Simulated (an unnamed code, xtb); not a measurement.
## CBrFSi: which of two structures lies lower

We compare I, a singlet given by its coordinates, with II, a singlet given by its coordinates. Both are isolated molecules in the gas phase, relaxed with B3LYP/6-31G*.

I (Å):

| atom | x (Å) | y (Å) | z (Å) |
| --- | --- | --- | --- |
| C | 0.4477 | -0.5959 | -0.2490 |
| Br | -0.9359 | 0.1498 | -1.5208 |
| F | 1.6655 | -0.6441 | -0.7372 |
| Si | -0.6660 | -0.8753 | 1.0526 |

Close contacts (Å): C1–Br2 2.02, C1–F3 1.31, C1–Si4 1.74, Br2–Si4 2.78.

II (Å):

```yaml
atoms:
  - { symbol: C, position_ang: [0.7628, 0.1751, -0.1384] }
  - { symbol: Br, position_ang: [1.3901, -0.0456, -1.8228] }
  - { symbol: F, position_ang: [-0.2970, 0.5206, 2.4516] }
  - { symbol: Si, position_ang: [-0.6333, 0.2848, 0.8832] }
```

Close contacts (Å): C1–Br2 1.81, C1–Si4 1.73, F3–Si4 1.62.

Energies in hartree; the thermal terms are from B3LYP/6-31G* harmonic frequencies (ideal gas, rigid rotor, one conformer each, 298.15 K, 1 atm) and include the zero-point energy:

|  | I | II |
| --- | --- | --- |
| E, CCSD(T)/def2-TZVPP | −2999.431237 | −2999.445488 |
| zero-point energy | 0.007539 | 0.006901 |
| H(298 K) − E | 0.013260 | 0.012759 |
| G(298 K) − E | −0.022456 | −0.022951 |

Task: Work out ΔE, ΔE₀, ΔH and ΔG for I → II in kcal/mol (1 Eh = 627.51 kcal/mol) and the equilibrium ratio [II]/[I].

Result: 1. ΔE = −2999.445488 − (−2999.431237) = −0.014251 Eh = −8.94 kcal/mol.
2. ΔE₀ = ΔE + ΔZPE = −0.014251 + (−0.000638) Eh = −9.34 kcal/mol.
3. ΔH = ΔE + (−0.000501) Eh = −9.26 kcal/mol.
4. ΔG = ΔE + (−0.000495) Eh = −9.25 kcal/mol, so ΔS = (ΔH − ΔG)/T = −0.1 J/(mol K).
5. kT = 0.9442 mEh, so K = [II]/[I] = exp(−ΔG/kT) = exp(+15.62) ≈ 6.1 × 10^6.

Structure II is favoured at this temperature. An error of 1 kcal/mol in ΔG would change K by a factor of 5.4. Large T1 diagnostics make the coupled-cluster value less sure. Mirror images and further conformers aren't counted.

Other levels gave ΔE = −2.7 (B3LYP/6-31G*); −8.0 (HF/def2-TZVPP); −1.1 (MP2/def2-TZVPP) kcal/mol. The correlated steps freeze 16 core orbitals; the filled d shell of Br is correlated, in a basis made for valence electrons. Programs: unnamed code.
